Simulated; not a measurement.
All-electron atom: Sc3+ in [Ne] 3p6 4f2 (not the ground configuration). Calculated with a radial shooting solver on a logarithmic mesh with Libxc functionals: non-relativistic Kohn-Sham, r2SCAN, spin-unpolarised, spherical densities, point nucleus; meta-GGA in the generalised Kohn-Sham scheme.

Normalised radial functions P(r) = r R(r), r in bohr:

r	1s	2p
0.003129	0.5514	0.0027
0.003585	0.6257	0.0036
0.004107	0.7090	0.0047
0.004705	0.8022	0.0061
0.00539	0.9059	0.0079
0.006176	1.0209	0.0103
0.007075	1.1478	0.0134
0.008106	1.2869	0.0174
0.009287	1.4383	0.0226
0.01064	1.6018	0.0292
0.01219	1.7766	0.0377
0.01397	1.9611	0.0486
0.016	2.1532	0.0624
0.01833	2.3496	0.0800
0.02083	2.5344	0.1007
0.02387	2.7254	0.1282
0.02735	2.9042	0.1624
0.03133	3.0625	0.2046
0.0359	3.1911	0.2565
0.04113	3.2801	0.3194
0.04712	3.3195	0.3947
0.05398	3.3003	0.4839
0.06185	3.2154	0.5877
0.07085	3.0611	0.7061
0.08118	2.8384	0.8384
0.093	2.5540	0.9825
0.1066	2.2205	1.1347
0.1221	1.8568	1.2888
0.1399	1.4853	1.4365
0.1602	1.1304	1.5679
0.1836	0.8132	1.6717
0.2103	0.5485	1.7358
0.241	0.3436	1.7497
0.2761	0.1978	1.7063
0.3163	0.1035	1.6036
0.3624	0.0485	1.4459
0.4151	0.0201	1.2444
0.4756	0.0072	1.0164
0.5449	0.0022	0.7828
0.6243	0.0006	0.5645
0.7153	0.0001	0.3786
0.8195	0.0000	0.2355
0.9388	0.0000	0.1340
1.076	0.0000	0.0687
1.232	0.0000	0.0314
1.412	0.0000	0.0125
1.605	0.0000	0.0046
1.838	0.0000	0.0013
2.106	0.0000	0.0003
2.413	0.0000	0.0001
2.765	0.0000	0.0000
3.167	0.0000	0.0000
3.629	0.0000	0.0000
4.157	0.0000	0.0000
4.763	0.0000	0.0000
5.457	0.0000	0.0000
6.252	0.0000	0.0000
7.163	0.0000	0.0000
8.206	0.0000	0.0000
9.402	0.0000	0.0000
10.77	0.0000	0.0000
12.34	0.0000	0.0000

1s: eigenvalue -4457.8 eV, 0 radial nodes, <r> = 0.0736 bohr, 90 % of the charge inside 0.131 bohr. 2p: eigenvalue -458.67 eV, 0 radial nodes, <r> = 0.307 bohr, 90 % of the charge inside 0.505 bohr.

The calculation behind this took 0.07 s (wall time) on one thread (processor not recorded).
